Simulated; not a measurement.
Consider the isomerisation: `C=C[Si@H](O)[Si@@H](O)Cl` → `C=C[Si](O)(Cl)O[SiH3]`.

Isolated molecules relaxed with PBE0-D4/def2-TZVP; ΔE leaves out vibrations. CBS: MP2 limit from def2 TZ/QZ plus the TZ coupled-cluster correction, frozen cores. Functionals use def2-TZVPP. B3LYP here is the variant with VWN-RPA as its local correlation; programs differ in this. One conformer a species, not always the lowest.

`C=C[Si@H](O)[Si@@H](O)Cl`:

```xyz
14

C    -0.801    1.647    1.545
C     0.465    1.298    1.328
Si    0.973   -0.149    0.290
O     2.213    0.363   -0.676
Si   -0.811   -0.923   -1.028
O    -0.129   -1.972   -2.096
Cl   -2.206   -1.896    0.157
H    -1.067    2.485    2.182
H    -1.636    1.107    1.105
H     1.250    1.884    1.804
H     1.425   -1.286    1.147
H     2.617   -0.295   -1.246
H    -1.601    0.112   -1.749
H    -0.691   -2.376   -2.761
```

`C=C[Si](O)(Cl)O[SiH3]`:

```xyz
14

C     1.926   -1.442    0.295
C     1.306   -1.173   -0.849
Si   -0.225   -0.164   -0.928
O    -1.363   -1.016   -1.720
Cl    0.100    1.587   -1.976
O    -0.692    0.256    0.565
Si   -1.155    1.518    1.508
H     2.833   -2.039    0.332
H     1.548   -1.079    1.246
H     1.720   -1.560   -1.778
H    -2.110   -0.545   -2.094
H    -0.078    2.537    1.570
H    -1.420    0.983    2.865
H    -2.391    2.137    0.964
```

CCSD(T)/CBS gives -152.8 kJ/mol.

Another level gave -150.7 kJ/mol. Which?
A. PBE0-D4/def2-TZVPP
B. B2PLYP/def2-TZVPP
C. B3LYP-D4/def2-TZVPP
D. HF/def2-TZVPP

C. B3LYP-D4 -150.7, HF/def2-TZVPP -179.4, PBE0-D4 -135.8, B2PLYP -155.1 kJ/mol.

Largest T1 diagnostic among the species: 0.012.

In def2-TZVPP, CCSD(T) changes the Hartree–Fock value by +24.7 kJ/mol (the triples alone add +3.5 kJ/mol) and MP2 changes it by +19.5 kJ/mol. From PBE to PBE0 (25 % exact exchange), in def2-TZVPP and without D4, ΔE moves by −12.0 kJ/mol.

CCSD(T)/CBS has its own doubt, a few kJ/mol and more with outer-core shells, so smaller differences from it don't rank the levels.

Wall times of runs on species here (14 atoms): PBE0-D4/def2-TZVPP single point (2 runs), 1.8 to 1.9 s each; B3LYP-D4/def2-TZVPP single point (2 runs), 2.5 s each; CCSD(T)/def2-TZVPP single point (2 runs), 7.5 to 8 s each; PBE0-D4/def2-TZVP relaxation (2 runs), 37 s to 1.7 min each. They ran on one NVIDIA H100 GPU, with 2 threads of AMD EPYC 7R13. The hosts and some GPUs were shared, so the times are rough. The program was a development build.
